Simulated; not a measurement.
Reactions of `CO[SiH2]O[SiH](O)O`.

Computed with an electronic-structure code on PBE0-D4/def2-TZVP structures; ΔE is electronic, products minus reactants. CCSD(T)/CBS is the MP2 limit (def2-TZVPP, def2-QZVPP) plus CCSD(T) − MP2 in def2-TZVPP, frozen cores. This one scheme is used for every species. Functionals use def2-TZVPP. No spin–orbit coupling; open shells (•) take unrestricted orbitals. For Se outer-core shells are correlated without core-valence functions, which leaves a few kJ/mol of doubt a bond. Scalar relativity is left out up to krypton. One conformer a species, not always the lowest.

```tsv
reaction	CCSD(T)/CBS(def2) (kJ/mol)
`CO[SiH2]O[SiH](O)O` + `[SiH3]S` → `CO[SiH2]S[SiH3]` + `O[SiH](O)O`	?
`CO[SiH2]O[SiH](O)O` → `CO[SiH](O)O[SiH2]O`	0
`CO[SiH2]O[SiH](O)O` → `[O][SiH](O)O`• + `CO[SiH2]`•	?
`CO[SiH2]O[SiH](O)O` → `[CH2]` (triplet) + `O[SiH2]O[SiH](O)O`	380
`CO[SiH2]O[SiH](O)O` + `O[SiH](S)S` → `CS[SiH](O)S` + `O[SiH2]O[SiH](O)O`	-46
`CO[SiH2]O[SiH](O)O` → `CO[Si](O)(O)O[SiH3]`	?
`CO[SiH2]O[SiH](O)O` + CH₃SH → `CO[SiH2]SC` + `O[SiH](O)O`	62
`CO[SiH2]O[SiH](O)O` → `O[SiH](O)O` + `CO[SiH]`	312
`CO[SiH2]O[SiH](O)O` + `O[SiH2]S` → `CO[SiH2]S[SiH2]O` + `O[SiH](O)O`	50
`CO[SiH2]O[SiH](O)O` + `C[SeH]` → `CO[SiH2][Se]C` + `O[SiH](O)O`	61
```

(1) Fill in the missing values. (Estimate.)

Largest T1 diagnostic: 0.015, for `CO[SiH]`.

Results:

(1) The program gave: `CO[SiH2]O[SiH](O)O` + `[SiH3]S` → `CO[SiH2]S[SiH3]` + `O[SiH](O)O`: +55.7 kJ/mol; `CO[SiH2]O[SiH](O)O` → `[O][SiH](O)O`• + `CO[SiH2]`•: +610.6 kJ/mol; `CO[SiH2]O[SiH](O)O` → `CO[Si](O)(O)O[SiH3]`: -2.5 kJ/mol.

Wall times of runs on species here (3 to 15 atoms): PBE0-D4/def2-TZVPP single point (19 runs), 0.35 to 16 s each on 2 to 4 threads, plus one NVIDIA H100 GPU for 7 of the runs; PBE0-D4/def2-TZVP vibrational analysis (12 runs), 1.9 s to 3.7 min each on 2 to 4 threads, plus one NVIDIA H100 GPU for one of the runs. They ran on various AMD EPYC, Arm Neoverse and Intel Xeon processors (where recorded). Some hosts and some GPUs were shared, and the program was a development build.
